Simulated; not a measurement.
Reactions of CH₇FO₃Si₂ (`O[SiH](O)C[SiH](O)F`).

Gas-phase electronic energies from the program, PBE0-D4/def2-TZVP geometries. CBS: MP2 limit from def2 TZ/QZ plus the TZ coupled-cluster correction, frozen cores. This one scheme is used for every species. Functionals use def2-TZVPP. For Ge outer-core shells are correlated without core-valence functions, which leaves a few kJ/mol of doubt a bond. Scalar relativity is left out up to krypton. Each species was taken in one conformer, which may not be the lowest.

```
                                                                            reaction  MP2/CBS(def2) (kJ/mol)  HF/CBS(def2) (kJ/mol)  CCSD/CBS(def2) (kJ/mol)  ωB97M-V (kJ/mol)  CCSD(T)/CBS(def2) (kJ/mol)
         `O[SiH](O)C[SiH](O)F` + `O[SiH](O)S` → `O[SiH](O)S[SiH](O)F` + `C[SiH](O)O`                     -50                    -46                      -44               -42                         -45
                                     `O[SiH](O)C[SiH](O)F` → `C[SiH](O)F` + `O[Si]O`                     181                    149                      166               162                         168
       `O[SiH](O)C[SiH](O)F` + `O[SiH](S)Cl` → `O[SiH](O)S[SiH](O)Cl` + `C[SiH](O)F`                     -47                    -47                      -41               -37                         -41
`O[SiH](O)C[SiH](O)F` + `[NH2][GeH2][OH]` → `[OH][GeH2][NH][SiH](O)F` + `C[SiH](O)O`                     -66                    -78                      -67               -62                         -65
                                    `O[SiH](O)C[SiH](O)F` → `O[SiH](O)CF` + `O[SiH]`                     530                    476                      499               492                         502
                              `O[SiH](O)C[SiH](O)F` + H₂ → `O[SiH](O)C[SiH2]F` + H₂O                     114                     96                      105               113                         108
                         `O[SiH](O)C[SiH](O)F` + H–F → `O[Si@H](F)C[Si@H](O)F` + H₂O                     -35                    -49                      -38               -35                         -36
         `O[SiH](O)C[SiH](O)F` + `O[SiH](F)S` → `O[SiH](O)S[SiH](O)F` + `C[SiH](O)F`                     -50                    -48                      -44               -42                         -45
                              `O[SiH](O)C[SiH](O)F` + H₂ → `O[SiH2]O` + `C[SiH](O)F`                      23                    -21                       12                22                          19
                          `O[SiH](O)C[SiH](O)F` + HCl → `O[SiH](O)C[SiH](O)Cl` + H–F                      35                     63                       45                45                          42
```

Largest T1 diagnostic: 0.016, for `O[SiH]`.

Wall-clock times of runs on species here (2 to 14 atoms): PBE0-D4/def2-TZVPP single point (21 runs), 0.05 to 16 s each on 2 to 4 threads, plus one NVIDIA H100 GPU for 7 of the runs; wB97M-V/def2-TZVPP single point (21 runs), 0.15 to 20 s each on 2 to 4 threads, plus one NVIDIA H100 GPU for 7 of the runs; CCSD(T)/def2-TZVPP single point (21 runs), 0.1 s to 2.2 min each on 2 to 4 threads, plus one NVIDIA H100 GPU for 7 of the runs; PBE0-D4/def2-TZVP relaxation (21 runs), 0.15 to 84 s each on 2 to 4 threads, plus one NVIDIA H100 GPU for 7 of the runs. They ran on various AMD EPYC and Arm Neoverse processors (where recorded). Some hosts and some GPUs were shared, so the times are rough. The program was a development build.
